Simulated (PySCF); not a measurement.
The PySCF input:
```python
from pyscf import gto, scf, dft

mol = gto.M(
    atom='''
I     0.00000000    0.00000000    0.00000000
''',
    basis='6-311g**',
    spin=1,
    verbose=4,
)

mf = dft.UKS(mol)
mf.xc = 'wb97x_v'
mf.grids.atom_grid = (99, 590)
mf.grids.prune = None
mf.kernel()
```

Q: What does this run give for the HOMO energy, <S^2>, dipole moment, total energy, number of basis functions?

A: 
The HOMO energy is -10.23 eV and the <S^2> comes out as 0.752. The dipole moment is 0.00 D and the total energy is -6919.0704 Eh. The number of basis functions is 62.

These values belong to the state on which the SCF converged, which isn't shown to be the lowest.
